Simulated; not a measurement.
Input:

Input:
```yaml
crystal:
  periodic: [false, false, false]
  atoms:
    - {symbol: C, position_ang: [1.99228854, -0.09195119, 0.96234920]}
    - {symbol: C, position_ang: [1.20687628, 0.90190802, 0.07780046]}
    - {symbol: C, position_ang: [0.59290912, 0.29688880, -1.14953253]}
    - {symbol: C, position_ang: [-0.59052611, -0.44122386, -1.19928913]}
    - {symbol: C, position_ang: [-1.62455388, -0.69215885, -0.30636901]}
    - {symbol: C, position_ang: [-1.80338762, -0.04881995, 1.03810323]}
    - {symbol: H, position_ang: [2.41902068, 0.39015500, 1.85637337]}
    - {symbol: H, position_ang: [1.33321412, -0.89946778, 1.28829746]}
    - {symbol: H, position_ang: [2.80880695, -0.54655131, 0.39190038]}
    - {symbol: H, position_ang: [0.44778507, 1.37126697, 0.71365969]}
    - {symbol: H, position_ang: [1.89840883, 1.71056566, -0.20469185]}
    - {symbol: H, position_ang: [1.25260245, 0.22428938, -2.01146973]}
    - {symbol: H, position_ang: [-0.74060625, -0.93097859, -2.16595813]}
    - {symbol: H, position_ang: [-2.47478457, -1.25590076, -0.67793171]}
    - {symbol: H, position_ang: [-0.92694938, -0.14834787, 1.69873815]}
    - {symbol: H, position_ang: [-2.01165158, 1.03805621, 0.99895573]}
    - {symbol: H, position_ang: [-2.64748429, -0.50094495, 1.57375317]}
basis:
  gaussian:
    orbitals: cc-pVTZ
total_charge: -1
magnetization: {spin_polarized: false}
correlation: {method: ccsd_t, electrons: outside_noble_gas}
```

Task: Predict the final energy.

Result: -234.75493 Eh (CCSD(T)/cc-pVTZ). The basis has 334 functions.

It need not be the lowest isomer of its formula. Whether it binds its extra electron was not tested at this geometry.
